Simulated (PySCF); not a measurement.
PySCF was given this input:
```python
from pyscf import gto, scf, dft, solvent

mol = gto.Mole()
mol.atom = '''
    C     0.00239539   -0.05738577   -1.17430271
    C    -0.00030500   -0.00940597    0.17345626
    N    -0.00297384    0.15282315    1.34104101
    H     0.92298158   -0.33199703   -1.68935248
    H    -0.91470705   -0.33701456   -1.69285587
'''
mol.basis = '6-31+g*'
mol.charge = -1
mol.verbose = 3
mol.build()

mf = dft.RKS(mol)
mf.xc = 'b3lyp'
mf = mf.PCM()
mf.with_solvent.method = 'IEF-PCM'
mf.with_solvent.eps = 8.93
mf.kernel()
```

### Question
What is the computed nuclear repulsion energy (B3LYP/6-31+G*, IEF-PCM(dichloromethane) in PySCF)?

### Answer
53.2283 Eh

### Question
Give the HOMO energy at the level B3LYP/6-31+G*, IEF-PCM(dichloromethane).

### Answer
-3.83 eV

### Question
What Mulliken (on the basis functions themselves) charges in atom order does B3LYP/6-31+G*, IEF-PCM(dichloromethane) give?

### Answer
C1 -0.94, C2 0.40, N3 -0.80, H4 0.17, H5 0.17

### Question
What number of basis functions does B3LYP/6-31+G*, IEF-PCM(dichloromethane) give?

### Answer
58

### Question
Estimate the HOMO-LUMO gap that B3LYP/6-31+G*, IEF-PCM(dichloromethane) returns for this input.

### Answer
4.60 eV

### Question
Give the total energy at the level B3LYP/6-31+G*, IEF-PCM(dichloromethane).

### Answer
-132.240837 Ha
